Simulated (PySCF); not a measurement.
Constitutional and geometric isomers with formula C5H12. Isolated molecules, 0 K electronic values unless said otherwise. One relaxed conformer stands for each flexible species; it need not be the lowest. Strings in code marks are SMILES.

These are PySCF with PBE-D3(BJ)/def2-TZVP // B3LYP-D3(BJ)/def2-TZVP values and carry that method's errors. 

```csv
species,HOMO (eV),HOMO–LUMO gap (eV)
`C(C(C)C)C` (C–C–C–C torsion 63°),-7.43,7.84
"`C(C)CCC` (C–C–C–C torsion -180°, C–C–C–C torsion 180°)",-7.53,7.98
`CC(C)(C)C`,-7.63,7.83
```
